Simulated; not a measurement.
The numbers below are computed, except where a source is named.
Species: Dy2+. Configuration: [Xe] 4f10.

Code: a radial shooting solver on a logarithmic mesh with Libxc functionals. Model: scalar-relativistic Kohn-Sham, PBEsol, spin-polarised, spherical densities, point nucleus; open shells are filled with parallel spins first (spin-orbit coupling, left out, can overturn this in heavy ions).

Energy parts (hartree):
total: -12152.6941
kinetic: 13111.4596
electron-nucleus: -29713.5372
Hartree: 4708.1949
exchange-correlation: -258.8114

Orbitals (lengths in bohr, moments of r in powers of bohr; <r^-3> diverges for s and p1/2):
| orbital | occ. | eigenvalue (hartree) | <r^4> | <1/r> | <r^-3> |
|---|---|---|---|---|---|
| 1s up | 1 | -1971.777 | 9.920e-07 | 74.56 | - |
| 1s down | 1 | -1971.777 | 9.920e-07 | 74.56 | - |
| 2s up | 1 | -328.7757 | 0.0001560 | 17.32 | - |
| 2s down | 1 | -328.7740 | 0.0001560 | 17.32 | - |
| 2p up | 3 | -291.7957 | 0.0001175 | 16.09 | 12800 |
| 2p down | 3 | -291.7945 | 0.0001175 | 16.09 | 12800 |
| 3s up | 1 | -73.58766 | 0.005970 | 6.372 | - |
| 3s down | 1 | -73.52954 | 0.005959 | 6.376 | - |
| 3p up | 3 | -62.23757 | 0.006281 | 5.973 | 2721 |
| 3p down | 3 | -62.17969 | 0.006266 | 5.976 | 2725 |
| 3d up | 5 | -47.63521 | 0.004968 | 5.666 | 364.3 |
| 3d down | 5 | -47.59070 | 0.004950 | 5.669 | 364.9 |
| 4s up | 1 | -15.00283 | 0.1465 | 2.689 | - |
| 4s down | 1 | -14.87669 | 0.1466 | 2.688 | - |
| 4p up | 3 | -11.26650 | 0.1933 | 2.465 | 611.0 |
| 4p down | 3 | -11.14178 | 0.1937 | 2.464 | 610.2 |
| 4d up | 5 | -6.18105 | 0.3051 | 2.173 | 68.42 |
| 4d down | 5 | -6.05812 | 0.3075 | 2.171 | 68.25 |
| 4f up | 7 | -0.67347 | 2.969 | 1.571 | 9.133 |
| 4f down | 3 | -0.56679 | 4.099 | 1.536 | 8.806 |
| 5s up | 1 | -2.34549 | 5.304 | 1.024 | - |
| 5s down | 1 | -2.28245 | 5.524 | 1.012 | - |
| 5p up | 3 | -1.46877 | 10.88 | 0.8550 | 78.84 |
| 5p down | 3 | -1.42303 | 11.52 | 0.8420 | 75.67 |

The highest occupied level is 4f down at -15.423 eV. The density falls to 0.001 e/bohr^3 at r = 3.39 bohr. Summed over all electrons, <r^2> = 38.22 bohr^2, which gives a Langevin (diamagnetic) susceptibility term of -30.3 x 10^-6 cm^3/mol.

The run behind this took 0.39 s of wall time on one thread (processor not recorded).
